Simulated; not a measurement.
# Nudged elastic band run: ClH$_{5}$Sn

The input (input.yaml):

```yaml
crystal:
  periodic: [false, false, false]
  atoms:
    - { symbol: Sn, position_ang: [0.741744, 0.0, -0.379529] }
    - { symbol: Cl, position_ang: [0.116208, 0.0, 1.903875] }
    - { symbol: H, position_ang: [2.441378, 0.0, -0.408926] }
    - { symbol: H, position_ang: [0.086787, 1.415832, -1.055333] }
    - { symbol: H, position_ang: [0.086787, -1.415832, -1.055333] }
    - { symbol: H, position_ang: [-3.887388, 0.0, 2.143352] }
    - { symbol: H, position_ang: [-3.141317, 0.0, 2.169695] }
basis:
  gaussian: { orbitals: def2-SVP }
hamiltonian:
  xc: hf
neb:
  order_check: false
  images: 7
  f_tol: 0.05
  max_iterations: 60
  max_displacement: 0.5
  optimiser: fire
  final_atoms:
    - { symbol: Sn, position_ang: [-0.09753503, -3.16e-06, -0.71024325] }
    - { symbol: Cl, position_ang: [-0.98746262, 4.928e-05, 3.79319307] }
    - { symbol: H, position_ang: [1.24287009, -2.38e-05, 0.34451076] }
    - { symbol: H, position_ang: [-0.05725485, 1.39512674, -1.69676291] }
    - { symbol: H, position_ang: [-0.05728249, -1.39511826, -1.69678328] }
    - { symbol: H, position_ang: [-1.55085101, 4.88e-06, 0.1921341] }
    - { symbol: H, position_ang: [-2.0482851, -3.569e-05, 3.0917525] }
  initial_path:
    images:
      - { positions_ang: [[0.741744, 0.0, -0.379529], [0.116208, 0.0, 1.903875], [2.441378, 0.0, -0.408926], [0.086787, 1.415832, -1.055333], [0.086787, -1.415832, -1.055333], [-3.887388, 0.0, 2.143352], [-3.141317, 0.0, 2.169695]] }
      - { positions_ang: [[0.56661869, 0.0, -0.27252805], [0.03432293, 0.0, 2.12712965], [2.26307857, 0.0, -0.40127948], [-0.11535877, 1.416824, -0.94237191], [-0.11535877, -1.416824, -0.94237191], [-3.40189204, 0.0, 1.735493], [-2.78721162, 0.0, 2.01372969]] }
      - { positions_ang: [[0.39149339, 0.0, -0.16552709], [-0.04756215, 0.0, 2.3503843], [2.08477914, 0.0, -0.39363296], [-0.31750453, 1.417816, -0.82941082], [-0.31750453, -1.417816, -0.82941082], [-2.91639607, 0.0, 1.32763401], [-2.43310624, 0.0, 1.85776439]] }
      - { positions_ang: [[0.21636808, 0.0, -0.05852614], [-0.12944722, 0.0, 2.57363895], [1.90647971, 0.0, -0.38598644], [-0.5196503, 1.418808, -0.71644973], [-0.5196503, -1.418808, -0.71644973], [-2.43090011, 0.0, 0.91977501], [-2.07900086, 0.0, 1.70179908]] }
      - { positions_ang: [[0.04124277, 0.0, 0.04847481], [-0.2113323, 0.0, 2.7968936], [1.72818029, 0.0, -0.37833992], [-0.72179607, 1.4198, -0.60348864], [-0.72179607, -1.4198, -0.60348864], [-1.94540414, 0.0, 0.51191602], [-1.72489548, 0.0, 1.54583377]] }
      - { positions_ang: [[0.00654832, -7.9e-07, -0.1412047], [-0.40536488, 1.232e-05, 3.04596847], [1.60685274, -5.95e-06, -0.19762725], [-0.55566076, 1.41363169, -0.87680721], [-0.55566768, -1.41362956, -0.8768123], [-1.84676586, 1.22e-06, 0.43197054], [-1.80574288, -8.92e-06, 1.93231345]] }
      - { positions_ang: [[-0.02814613, -1.58e-06, -0.33088422], [-0.59939746, 2.464e-05, 3.29504334], [1.48552519, -1.19e-05, -0.01691458], [-0.38952546, 1.40746337, -1.15012577], [-0.38953928, -1.40745913, -1.15013596], [-1.74812758, 2.44e-06, 0.35202506], [-1.88659029, -1.784e-05, 2.31879313]] }
      - { positions_ang: [[-0.06284058, -2.37e-06, -0.52056373], [-0.79343004, 3.696e-05, 3.5441182], [1.36419764, -1.785e-05, 0.16379809], [-0.22339015, 1.40129506, -1.42344434], [-0.22341089, -1.40128869, -1.42345962], [-1.64948929, 3.66e-06, 0.27207958], [-1.96743769, -2.677e-05, 2.70527282]] }
      - { positions_ang: [[-0.09753503, -3.16e-06, -0.71024325], [-0.98746262, 4.928e-05, 3.79319307], [1.24287009, -2.38e-05, 0.34451076], [-0.05725485, 1.39512674, -1.69676291], [-0.05728249, -1.39511826, -1.69678328], [-1.55085101, 4.88e-06, 0.1921341], [-2.0482851, -3.569e-05, 3.0917525]] }
```

Run as:

```bash
$ dft run input.yaml --threads 1 --pin off --max-ram 2048MiB --backend cpu --events-out ev --progress --plain --runs-dir out
```

Output, in part (warnings, iteration lines):

```
NEB end point (image 0): max|allowed force component| = 2.412e-2 eV/Å (the criterion of neb.relax_end_points is 1.000e-2)
NEB end point (image 8): max|allowed force component| = 2.697e-3 eV/Å (the criterion of neb.relax_end_points is 1.000e-2)
NEB iter   1: max|band force component| = 4.762e0 eV/Å  barrier→ = 4.4233 eV  barrier← = 3.7802 eV  Δτ_max = 0.0748 Å  (241 SCF iters)
NEB iter   2: max|band force component| = 3.921e0 eV/Å  barrier→ = 3.8840 eV  barrier← = 3.2409 eV  Δτ_max = 0.0623 Å  (178 SCF iters)
NEB iter   3: max|band force component| = 2.780e0 eV/Å  barrier→ = 3.4910 eV  barrier← = 2.8479 eV  Δτ_max = 0.0982 Å  (176 SCF iters)
NEB iter   4: max|band force component| = 2.624e0 eV/Å  barrier→ = 2.8818 eV  barrier← = 2.2387 eV  Δτ_max = 0.0131 Å  (168 SCF iters)
NEB iter   5: max|band force component| = 1.747e0 eV/Å  barrier→ = 2.8511 eV  barrier← = 2.2080 eV  Δτ_max = 0.0214 Å  (159 SCF iters)
NEB iter   6: max|band force component| = 1.463e0 eV/Å  barrier→ = 2.7960 eV  barrier← = 2.1529 eV  Δτ_max = 0.0217 Å  (167 SCF iters)
NEB iter   7: max|band force component| = 1.156e0 eV/Å  barrier→ = 2.7292 eV  barrier← = 2.0861 eV  Δτ_max = 0.0044 Å  (166 SCF iters)
NEB iter   8: max|band force component| = 1.075e0 eV/Å  barrier→ = 2.7154 eV  barrier← = 2.0724 eV  Δτ_max = 0.0087 Å  (148 SCF iters)
NEB iter   9: max|band force component| = 1.003e0 eV/Å  barrier→ = 2.6912 eV  barrier← = 2.0481 eV  Δτ_max = 0.0128 Å  (156 SCF iters)
NEB iter  10: max|band force component| = 9.230e-1 eV/Å  barrier→ = 2.6619 eV  barrier← = 2.0188 eV  Δτ_max = 0.0166 Å  (164 SCF iters)
NEB iter  11: max|band force component| = 8.127e-1 eV/Å  barrier→ = 2.6333 eV  barrier← = 1.9902 eV  Δτ_max = 0.0198 Å  (164 SCF iters)
NEB iter  12: max|band force component| = 8.733e-1 eV/Å  barrier→ = 2.6081 eV  barrier← = 1.9650 eV  Δτ_max = 0.0223 Å  (164 SCF iters)
NEB iter  13: max|band force component| = 7.768e-1 eV/Å  barrier→ = 2.5847 eV  barrier← = 1.9416 eV  Δτ_max = 0.0266 Å  (165 SCF iters)
NEB iter  14: max|band force component| = 6.700e-1 eV/Å  barrier→ = 2.5555 eV  barrier← = 1.9124 eV  Δτ_max = 0.0307 Å  (162 SCF iters)
NEB iter  15: max|band force component| = 5.716e-1 eV/Å  barrier→ = 2.5176 eV  barrier← = 1.8745 eV  Δτ_max = 0.0368 Å  (161 SCF iters)
NEB iter  16: max|band force component| = 6.674e-1 eV/Å  barrier→ = 2.4769 eV  barrier← = 1.8338 eV  Δτ_max = 0.0452 Å  (162 SCF iters)
NEB iter  17: max|band force component| = 5.788e-1 eV/Å  barrier→ = 2.4410 eV  barrier← = 1.7979 eV  Δτ_max = 0.0536 Å  (168 SCF iters)
NEB iter  18: max|band force component| = 6.010e-1 eV/Å  barrier→ = 2.4070 eV  barrier← = 1.7640 eV  Δτ_max = 0.0059 Å  (169 SCF iters)
NEB iter  19: max|band force component| = 5.224e-1 eV/Å  barrier→ = 2.4010 eV  barrier← = 1.7579 eV  Δτ_max = 0.0109 Å  (131 SCF iters)
NEB iter  20: max|band force component| = 1.001e0 eV/Å  barrier→ = 2.3919 eV  barrier← = 1.7488 eV  CI = image 5  Δτ_max = 0.0118 Å  (149 SCF iters)
NEB iter  21: max|band force component| = 9.729e-1 eV/Å  barrier→ = 2.4246 eV  barrier← = 1.7815 eV  CI = image 5  Δτ_max = 0.0236 Å  (126 SCF iters)
NEB iter  22: max|band force component| = 9.747e-1 eV/Å  barrier→ = 2.4893 eV  barrier← = 1.8462 eV  CI = image 5  Δτ_max = 0.0350 Å  (134 SCF iters)
NEB iter  23: max|band force component| = 8.928e-1 eV/Å  barrier→ = 2.5817 eV  barrier← = 1.9386 eV  CI = image 5  Δτ_max = 0.0450 Å  (138 SCF iters)
NEB iter  24: max|band force component| = 8.273e-1 eV/Å  barrier→ = 2.6884 eV  barrier← = 2.0454 eV  CI = image 5  Δτ_max = 0.0519 Å  (144 SCF iters)
NEB iter  25: max|band force component| = 7.541e-1 eV/Å  barrier→ = 2.7820 eV  barrier← = 2.1389 eV  CI = image 5  Δτ_max = 0.0526 Å  (147 SCF iters)
NEB iter  26: max|band force component| = 6.906e-1 eV/Å  barrier→ = 2.8177 eV  barrier← = 2.1746 eV  CI = image 5  Δτ_max = 0.0616 Å  (150 SCF iters)
NEB iter  27: max|band force component| = 1.268e0 eV/Å  barrier→ = 2.7294 eV  barrier← = 2.0863 eV  CI = image 5  Δτ_max = 0.0160 Å  (148 SCF iters)
NEB iter  28: max|band force component| = 1.275e0 eV/Å  barrier→ = 2.6842 eV  barrier← = 2.0411 eV  CI = image 5  Δτ_max = 0.0319 Å  (132 SCF iters)
NEB iter  29: max|band force component| = 1.267e0 eV/Å  barrier→ = 2.6134 eV  barrier← = 1.9703 eV  CI = image 5  Δτ_max = 0.0462 Å  (143 SCF iters)
NEB iter  30: max|band force component| = 1.161e0 eV/Å  barrier→ = 2.5578 eV  barrier← = 1.9147 eV  CI = image 5  Δτ_max = 0.0573 Å  (157 SCF iters)
NEB iter  31: max|band force component| = 8.292e-1 eV/Å  barrier→ = 2.5694 eV  barrier← = 1.9263 eV  CI = image 5  Δτ_max = 0.0094 Å  (156 SCF iters)
NEB iter  32: max|band force component| = 7.378e-1 eV/Å  barrier→ = 2.5798 eV  barrier← = 1.9367 eV  CI = image 5  Δτ_max = 0.0178 Å  (125 SCF iters)
NEB iter  33: max|band force component| = 5.651e-1 eV/Å  barrier→ = 2.5994 eV  barrier← = 1.9563 eV  CI = image 5  Δτ_max = 0.0241 Å  (144 SCF iters)
NEB iter  34: max|band force component| = 4.713e-1 eV/Å  barrier→ = 2.6226 eV  barrier← = 1.9796 eV  CI = image 5  Δτ_max = 0.0280 Å  (146 SCF iters)
NEB iter  35: max|band force component| = 4.394e-1 eV/Å  barrier→ = 2.6381 eV  barrier← = 1.9951 eV  CI = image 5  Δτ_max = 0.0312 Å  (148 SCF iters)
NEB iter  36: max|band force component| = 3.682e-1 eV/Å  barrier→ = 2.6349 eV  barrier← = 1.9918 eV  CI = image 5  Δτ_max = 0.0047 Å  (146 SCF iters)
NEB iter  37: max|band force component| = 3.478e-1 eV/Å  barrier→ = 2.6305 eV  barrier← = 1.9874 eV  CI = image 5  Δτ_max = 0.0090 Å  (121 SCF iters)
NEB iter  38: max|band force component| = 3.068e-1 eV/Å  barrier→ = 2.6235 eV  barrier← = 1.9804 eV  CI = image 5  Δτ_max = 0.0125 Å  (125 SCF iters)
NEB iter  39: max|band force component| = 2.447e-1 eV/Å  barrier→ = 2.6166 eV  barrier← = 1.9735 eV  CI = image 5  Δτ_max = 0.0148 Å  (133 SCF iters)
NEB iter  40: max|band force component| = 1.661e-1 eV/Å  barrier→ = 2.6123 eV  barrier← = 1.9692 eV  CI = image 5  Δτ_max = 0.0159 Å  (145 SCF iters)
NEB iter  41: max|band force component| = 2.094e-1 eV/Å  barrier→ = 2.6119 eV  barrier← = 1.9688 eV  CI = image 5  Δτ_max = 0.0158 Å  (140 SCF iters)
NEB iter  42: max|band force component| = 2.527e-1 eV/Å  barrier→ = 2.6149 eV  barrier← = 1.9718 eV  CI = image 5  Δτ_max = 0.0029 Å  (145 SCF iters)
NEB iter  43: max|band force component| = 2.221e-1 eV/Å  barrier→ = 2.6144 eV  barrier← = 1.9713 eV  CI = image 5  Δτ_max = 0.0054 Å  (115 SCF iters)
NEB iter  44: max|band force component| = 1.665e-1 eV/Å  barrier→ = 2.6134 eV  barrier← = 1.9703 eV  CI = image 5  Δτ_max = 0.0075 Å  (120 SCF iters)
NEB iter  45: max|band force component| = 1.096e-1 eV/Å  barrier→ = 2.6120 eV  barrier← = 1.9690 eV  CI = image 5  Δτ_max = 0.0089 Å  (129 SCF iters)
NEB iter  46: max|band force component| = 1.132e-1 eV/Å  barrier→ = 2.6100 eV  barrier← = 1.9669 eV  CI = image 5  Δτ_max = 0.0017 Å  (143 SCF iters)
NEB iter  47: max|band force component| = 1.030e-1 eV/Å  barrier→ = 2.6095 eV  barrier← = 1.9664 eV  CI = image 5  Δτ_max = 0.0032 Å  (110 SCF iters)
NEB iter  48: max|band force component| = 1.056e-1 eV/Å  barrier→ = 2.6086 eV  barrier← = 1.9655 eV  CI = image 5  Δτ_max = 0.0043 Å  (119 SCF iters)
NEB iter  49: max|band force component| = 1.036e-1 eV/Å  barrier→ = 2.6077 eV  barrier← = 1.9647 eV  CI = image 5  Δτ_max = 0.0056 Å  (128 SCF iters)
NEB iter  50: max|band force component| = 9.126e-2 eV/Å  barrier→ = 2.6073 eV  barrier← = 1.9642 eV  CI = image 5  Δτ_max = 0.0067 Å  (132 SCF iters)
NEB iter  51: max|band force component| = 8.260e-2 eV/Å  barrier→ = 2.6073 eV  barrier← = 1.9642 eV  CI = image 5  Δτ_max = 0.0077 Å  (136 SCF iters)
NEB iter  52: max|band force component| = 8.732e-2 eV/Å  barrier→ = 2.6077 eV  barrier← = 1.9647 eV  CI = image 5  Δτ_max = 0.0093 Å  (137 SCF iters)
NEB iter  53: max|band force component| = 9.222e-2 eV/Å  barrier→ = 2.6082 eV  barrier← = 1.9651 eV  CI = image 5  Δτ_max = 0.0115 Å  (142 SCF iters)
NEB iter  54: max|band force component| = 1.167e-1 eV/Å  barrier→ = 2.6082 eV  barrier← = 1.9651 eV  CI = image 5  Δτ_max = 0.0020 Å  (143 SCF iters)
NEB iter  55: max|band force component| = 1.140e-1 eV/Å  barrier→ = 2.6077 eV  barrier← = 1.9646 eV  CI = image 5  Δτ_max = 0.0040 Å  (113 SCF iters)
NEB iter  56: max|band force component| = 1.070e-1 eV/Å  barrier→ = 2.6069 eV  barrier← = 1.9639 eV  CI = image 5  Δτ_max = 0.0058 Å  (123 SCF iters)
NEB iter  57: max|band force component| = 9.215e-2 eV/Å  barrier→ = 2.6062 eV  barrier← = 1.9632 eV  CI = image 5  Δτ_max = 0.0073 Å  (131 SCF iters)
NEB iter  58: max|band force component| = 6.504e-2 eV/Å  barrier→ = 2.6060 eV  barrier← = 1.9630 eV  CI = image 5  Δτ_max = 0.0081 Å  (136 SCF iters)
NEB iter  59: max|band force component| = 7.747e-2 eV/Å  barrier→ = 2.6067 eV  barrier← = 1.9636 eV  CI = image 5  Δτ_max = 0.0015 Å  (141 SCF iters)
NEB iter  60: max|band force component| = 6.960e-2 eV/Å  barrier→ = 2.6068 eV  barrier← = 1.9637 eV  CI = image 5  Δτ_max = 0.0029 Å  (111 SCF iters)
Error: NEB band did not converge after 60 iterations: max|band force component| = 6.96e-2 eV/Å (threshold 5.0e-2); raise `neb.max_iterations` in a new run, which can start from the last band evaluated (`neb.initial_path`, with `crystal.atoms` and `neb.final_atoms` set to its first and last images), …
```

The run ended unconverged. The band didn't meet its force threshold, so its energies are provisional: the largest band force was still 0.07 eV/Å, and over the last iterations the top stayed at 2.61 eV. The orbitals stay closed-shell, which can raise the energy where a bond breaks towards radicals; this wasn't checked here.

Final band (atoms are numbered from 1 in the order of the input):

```tsv
image	path coordinate (Å)	energy (eV)	Sn1–Cl2 (Å)	H6–H7 (Å)	Sn1–H6 (Å)
0	0.00	0.00	2.37	0.75	5.27
1	0.85	0.01	2.37	0.75	4.55
2	1.70	0.02	2.37	0.75	3.83
3	2.55	0.14	2.38	0.74	3.03
4	3.41	0.99	2.49	0.75	2.40
5	4.26	2.61	2.94	0.95	1.95
6	5.13	1.10	3.48	1.58	1.73
7	5.99	0.69	4.08	2.11	1.71
8	6.84	0.64	4.59	2.94	1.71
```

Time of the run: 8.5 min on 1 thread of Arm Neoverse V1 (shared host), peak memory 0.12 GiB.
